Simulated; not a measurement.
Worked example: SiH2(CH3)F + Sc(CH3)2(OH) → SiH2(CH3)(OH) + Sc(CH3)2F

Species: SiH2(CH3)F, singlet; Sc(CH3)2(OH), singlet; SiH2(CH3)(OH), singlet; Sc(CH3)2F, singlet. The partners trade F for OH: Si–F and Sc–OH bonds give way to Si–OH and Sc–F.

Shapes, held fixed at every level: PBE0-D4/def2-TZVP. Flexible molecules stand in one conformer, not always the lowest. Programs: an electronic-structure code. Electronic energies: no zero-point or thermal term.

At CCSD(T)/def2-TZVPP; 1 Eh = 2625.50 kJ/mol:

| species | energy (Eh) |
| --- | --- |
| SiH2(CH3)F | -429.905822 |
| Sc(CH3)2(OH) | -915.546628 |
| SiH2(CH3)(OH) | -405.880848 |
| Sc(CH3)2F | -939.573399 |

Problem. Work out ΔE of the reaction at this level.

Solution. 
1. Products less reactants: (-405.880848) + (-939.573399) − [(-429.905822) + (-915.546628)] = -0.001797 Eh = -4.7 kJ/mol.

Other levels give -15.3 (PBE-D4/def2-TZVPP) to -4.3 kJ/mol (CCSD/def2-TZVPP). No measured value is set beside it here. Outer-core shells of Sc are correlated, in sets that cover them unevenly.

Cost: 22 timed runs behind this (inputs of 8 to 11 atoms) needed 1.8 s to 2.4 min of wall time each (median 5.1 s), on 2 to 4 threads of AMD EPYC 7R13 or Arm Neoverse V2 (where recorded), plus one NVIDIA H100 GPU for one of the runs. Some hosts and some GPUs were shared, so the times are rough. The program was a development build.
